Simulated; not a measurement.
A set of 12 reactions (ligand exchange), with CCSD(T)/CBS values in kJ/mol:

```tsv
reaction	ΔE
`BB(F)BF` + H–F → `FBB(F)F` + BH₃	-179.6
`CB(N)F` + `CCO` → `CCOB(C)F` + NH₃	-27.2
`[SeH][SiH]1C[SiH2]1` + PH₃ → `P[SeH]` + `C1[SiH2][SiH2]1`	51.4
`[F][AlH][SbH2]` + PH₃ → `[F][AlH][PH2]` + `[SbH3]`	17.0
`[Br][Ag]` + CH₃SH → `C[S][Ag]` + HBr	69.1
`BC(B)[SiH3]` + HBr → `BBr` + `BC[SiH3]`	-53.7
`[F][AlH][SbH2]` + CH₃SH → `C[S][SbH2]` + `[F][AlH2]`	22.7
`BC(C)=S` + `CCNC` → `BN(C)CC` + `CC=S`	-118.4
`N[SiH2][SiH2]Cl` + `CNC(C)C` → `CC(C)N(C)[SiH2]Cl` + `N[SiH3]`	-70.9
`[CH3][Ga]([CH3])[OH]` + `O[SiH3]` → `[CH3][Ga]([CH3])[O][SiH3]` + H₂O	-23.3
`N[SiH2][SiH2]Cl` + CH₃OH → `CO[SiH2][SiH2]Cl` + NH₃	-42.7
`OC(F)[SiH2]Br` + `N[SiH3]` → `[SiH3]N[SiH2]Br` + `OCF`	-101.2
```

Computed with an electronic-structure code on PBE0-D4/def2-TZVP structures; ΔE is electronic, products minus reactants. CCSD(T)/CBS is the MP2 limit (def2-TZVPP, def2-QZVPP) plus CCSD(T) − MP2 in def2-TZVPP, frozen cores. This one scheme is used for every species. Functionals use def2-TZVPP. B3LYP here is the variant with VWN-RPA as its local correlation; programs differ in this. def2 core potentials past Kr. For Ag, Br, Ga, Sb, Se outer-core shells are correlated without core-valence functions, which leaves a few kJ/mol of doubt a bond. Scalar relativity is left out up to krypton. Each species was taken in one conformer, which may not be the lowest. Close contacts that the SMILES don't draw, and that count in the energies: S···B 2.13 Å in `BC(C)=S`.

Q: Give the mean, mean absolute and largest difference (level minus CCSD(T)/CBS, kJ/mol) for: r2SCAN-D4, PBE0-D4, B3LYP-D4, ωB97M-V, B2PLYP, PBE, r2SCAN, B3LYP, MP2/def2-TZVPP, HF/def2-QZVPP, MP2/def2-QZVPP, SCS-MP2/def2-QZVPP, HF/CBS(def2), MP2/CBS(def2). (Best estimate.)

A: The calculation gave: 
| level | mean | mean absolute | largest |
| --- | --- | --- | --- |
| r2SCAN-D4 | 1.8 | 5.0 | 18.3 |
| PBE0-D4 | 4.8 | 6.1 | 16.9 |
| B3LYP-D4 | -1.3 | 2.9 | -6.2 |
| ωB97M-V | 1.0 | 3.7 | 7.2 |
| B2PLYP | -1.0 | 3.3 | -10.1 |
| PBE | 6.5 | 11.3 | 24.1 |
| r2SCAN | 2.2 | 5.6 | 18.8 |
| B3LYP | 0.6 | 5.4 | 10.6 |
| MP2/def2-TZVPP | -2.4 | 3.7 | -12.2 |
| HF/def2-QZVPP | -3.3 | 11.3 | 46.4 |
| MP2/def2-QZVPP | -1.9 | 3.4 | -11.2 |
| SCS-MP2/def2-QZVPP | -2.9 | 3.6 | -10.0 |
| HF/CBS(def2) | -3.4 | 11.4 | 46.4 |
| MP2/CBS(def2) | -1.2 | 3.2 | -9.8 |

The largest T1 diagnostic in the set is 0.022, for `C[S][Ag]` (customary mark 0.02).

CCSD(T)/CBS is a level of theory with its own doubt, and the functionals carry their triple-zeta basis error, so these figures describe this set and don't rank the functionals.

Wall-clock times of runs on species here (2 to 19 atoms): PBE0-D4/def2-TZVPP single point (41 runs), 0.15 to 10 s each on 2 to 4 threads, plus one NVIDIA H100 GPU for 3 of the runs; B97M-V/def2-TZVPP single point (38 runs), 0.45 to 75 s each on 2 to 4 threads, plus one NVIDIA H100 GPU for 2 of the runs; CCSD(T)/def2-TZVPP single point (41 runs), 0.25 s to 14 min each on 2 to 4 threads, plus one NVIDIA H100 GPU for 5 of the runs; PBE0-D4/def2-TZVP vibrational analysis (37 runs), 0.8 s to 17 min each on 2 to 4 threads, plus one NVIDIA H100 GPU for one of the runs. They ran on various AMD EPYC, Arm Neoverse and Intel Xeon processors (where recorded). Some hosts and some GPUs were shared, so the times are rough. The program was a development build.
